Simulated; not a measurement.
The cerium ion Ce2+, 56 electrons, occupied as [Kr] 4d10 4f2 5s1 5p6 5f1 (not the ground configuration). Method: Dirac Kohn-Sham, revPBE, spin-unpolarised, spherical densities, point nucleus; open shells fill j = l - 1/2 first; computed with a radial shooting solver on a logarithmic mesh with Libxc functionals.

Normalised radial functions P(r) = r R(r) (large component), r in bohr:

r,5p3/2,4f7/2
0.001391,0.0009,0.0000
0.002247,0.0022,0.0000
0.003603,0.0052,0.0000
0.005822,0.0125,0.0000
0.009334,0.0283,0.0000
0.01496,0.0603,0.0001
0.02418,0.1164,0.0003
0.03877,0.1839,0.0019
0.06216,0.2001,0.0092
0.1005,0.0456,0.0397
0.161,-0.2393,0.1370
0.2603,-0.2118,0.3695
0.4172,0.3112,0.7059
0.6689,0.3251,0.9248
1.081,-0.5341,0.8147
1.733,-0.8610,0.5086
2.779,-0.3705,0.2020
4.49,-0.0426,0.0395
7.199,-0.0009,0.0027
11.63,0.0000,0.0000
18.65,0.0000,0.0000

5p3/2: eigenvalue -39.198 eV, 3 radial nodes at r = 0.109, 0.322, 0.820 bohr, <r> = 1.76 bohr, 90 % of the charge inside 2.54 bohr. 4f7/2 (empty): eigenvalue -20.721 eV, 0 radial nodes, <r> = 1.13 bohr, 90 % of the charge inside 1.95 bohr.

The run behind this took 0.21 s of wall time on one thread of Intel Xeon Platinum 8488C. The host was shared with other jobs, which can slow a run.
